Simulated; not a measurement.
An input meant for Au(CO)H (CHAuO) (charge 0, singlet; atoms displaced at random, 0.03 Å in each coordinate).

```yaml
crystal:
  periodic: [false, false, false]
  atoms:
    - {symbol: Au, position_ang: [0.015726, 0.058172, -0.836265]}
    - {symbol: C, position_ang: [0.041803, -0.053262, 1.137524]}
    - {symbol: O, position_ang: [0.086735, -0.157618, 2.243852]}
    - {symbol: H, position_ang: [-0.143289, 0.194935, -2.438960]}
basis:
  gaussian: {orbitals: def2-SVP, final_grid: {core_spheres: 5, valence_spheres: 4, degree: 11}}
total_charge: 3
magnetization: {spin_polarized: true, initial_magnetization: 1}
hamiltonian: {xc: {name: PBEsol}, dispersion: d3bjatm}
scf: {omitted_lower_state_checks: [starts]}
output: {forces: true}
```

```sh
$ dft run in.yaml --threads 4 --pin off --events-out ev --progress --plain --max-ram 3916MiB
```

It prints (some lines left out):

```
Functional definition: PBEsol
679 factors; their error is unknown
mean field evaluation 1: about -6695.1970 eV, gradient 7.4e1 eV
mean field evaluation 2: about -6525.1389 eV, gradient 1.4e2 eV
mean field evaluation 4: about -6700.4692 eV, gradient 5.9e1 eV
mean field evaluation 8: about -6718.3523 eV, gradient 2.5e0 eV
mean field evaluation 16: about -6718.3707 eV, gradient 4.8e-3 eV
mean field -6718.37072585 eV, -246.8955702999 hartree, gradient 2.5e-5 eV, S^2 0.765465; 0 other end points of the search recorded, 0 dependent functions left out
reference -6718.37075522 eV, -246.8955713792 hartree; 16, 15 occupied and 49, 50 virtual orbitals, 679 factors
Total energy: -6718.39693308 eV, -246.8965333977 hartree
Atom 0 at     0.015726     0.058172    -0.836265 Å, force     0.855575    -0.291387    -0.370934 eV/Å
Atom 1 at     0.041803    -0.053262     1.137524 Å, force    -0.406421     0.170140     0.806264 eV/Å
Atom 2 at     0.086735    -0.157618     2.243852 Å, force     0.174551    -0.273162     2.803218 eV/Å
Atom 3 at    -0.143289     0.194935    -2.438960 Å, force    -0.623705     0.394409    -3.238548 eV/Å
Dipole moment:    -0.050075     0.004220     0.260251 e Å
Checks for a lower state left out: starts
```

In this input the charge is far from what the species holds (3 typed, 0 meant). The run converged. The result belongs to that input, not to the species as meant.

In the def2 sets Au takes a core potential; there is no spin–orbit coupling.

The calculation behind this (4 atoms in its input) took 0.45 s of wall time on 4 threads of Arm Neoverse V2. The host was shared, so the time is rough. The program was a development build.
